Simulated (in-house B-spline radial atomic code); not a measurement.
## CAM-B3LYP excitations of the actinium ion Ac³⁺

Method: CAM-B3LYP. Computed with an all-electron radial atomic-structure program (B-spline basis): linear response of the closed shell [Xe] 4f14 5d10 6s2 6p6 with the functional's adiabatic kernel; scalar-relativistic (spin-free one-electron X2C), finite nucleus, no spin-orbit coupling, no double excitations, S, P, D and F terms only; shells from n = 4 respond. Only terms of natural parity with L up to 3 were computed.

Spin-orbit coupling is strong here, so these LS terms don't match observed levels.

Command:
```bash
python run_td.py task.json out
```
Settings (radii: box in bohr, nucleus in fm):
```
Z                        89
electrons                86
configuration            [Xe] 4f14 5d10 6s2 6p6
hamiltonian              x2c
method                   camb3lyp
box_radius               23.08
rms_radius               5.66974
intervals                71
```

Cost of the run: 7.7 s on 1 thread of Intel(R) Xeon(R) Platinum 8488C (Sapphire Rapids), with other jobs on the host.

The lowest states, in the order of their Tamm-Dancoff energies; the method's threshold (minus the highest occupied level) is 44.35 eV. Labels give the largest channel, * marks a mixed state, and oscillator strengths are full-response dipole values. Semilocal kernels can invert the small singlet-triplet splittings of Rydberg terms. Energies in eV:

```tsv
state	full response	Tamm-Dancoff	oscillator strength
6p → 6d 3P	19.404	19.452	-
6p → 6d 3F	?	?	-
6p → 5f 3D	19.826	19.870	-
6p → 6d 1F	20.882	20.899	-
6p → 7s 3P	20.938	20.944	-
6p → 7s 1P	21.257	21.284	0.283
6p → 5f 1D	?	?	-
6p → 6d 1P	24.152	24.737	5.8
6p → 7p 3S	25.936	25.945	-
6p → 7p 3D	26.236	26.241	-
```

Problem. Where does 6p → 6d 3F lie?

Solution. At 19.706 eV in full response, 19.775 eV in Tamm-Dancoff.

Problem. Where does 6p → 5f 1D lie?

Solution. At 22.967 eV in full response, 23.188 eV in Tamm-Dancoff.

Problem. How large is the singlet-triplet splitting of 6p → 6d (F terms) in Tamm-Dancoff?

Solution. 1.12 eV, from the unrounded values.

Problem. What polarisabilities and dispersion coefficient does the method give?

Solution. Dipole 9.9 bohr³, quadrupole 41.79 bohr⁵, C6 78.41 hartree·bohr⁶ for two such species.
